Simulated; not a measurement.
The numbers below are computed, except where a source is named.
All-electron atom: Ge31+ in 1s1.

Code: a radial shooting solver on a logarithmic mesh with Libxc functionals. Model: non-relativistic Kohn-Sham, PBE, spin-polarised, spherical densities, point nucleus; open shells are filled with parallel spins first.

Energy parts (eV):
total: -13926.704
kinetic: 13926.537
electron-nucleus: -27858.745
Hartree: 271.942
exchange-correlation: -266.437

Orbitals (lengths in bohr, moments of r in powers of bohr):
| orbital | occ. | eigenvalue (eV) | <1/r> |
|---|---|---|---|
| 1s up | 1 | -13727.93 | 31.99 |

The highest occupied level is 1s up at -13727.9 eV. The spin density at the nucleus is 10444 e/bohr^3 (1s 10444), a Fermi contact field of 5.48e+05 T. Spin moment in Bohr magnetons: 1.

The run behind this took 0.08 s on one thread (processor not recorded).
